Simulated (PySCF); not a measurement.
Precursor series Zn CH3-OCH3. Isolated molecules, 0 K electronic values unless said otherwise. One relaxed conformer stands for each flexible species; it need not be the lowest.

The charge on the central atom (Mulliken) from two functionals at the same geometries (PBE-D3(BJ)/def2-SVP), both in PySCF: PBE-D3(BJ)/def2-TZVP and B3LYP-D3(BJ)/def2-TZVP. B3LYP has the VWN-RPA correlation part, as in Gaussian. 

| species | B3LYP-D3(BJ)/def2-TZVP (e) |
|---|---|
| 0 of 2 CH3 replaced by OCH3 ([Zn(CH3)2]) | 0.39 |
| 1 of 2 CH3 replaced by OCH3 | 0.47 |
| 2 of 2 CH3 replaced by OCH3 ([Zn(OCH3)2]) | 0.59 |

### Question
What does PBE-D3(BJ)/def2-TZVP give for each?

### Answer

- 0 of 2 CH3 replaced by OCH3 ([Zn(CH3)2]): 0.31
- 1 of 2 CH3 replaced by OCH3: 0.36
- 2 of 2 CH3 replaced by OCH3 ([Zn(OCH3)2]): 0.46
Over these rows, drawn at random from the members with no instability flagged (it was tested for open shells, ions and some series alone), PBE minus B3LYP-D3(BJ): mean -0.11 e, from -0.13 e to -0.08 e.
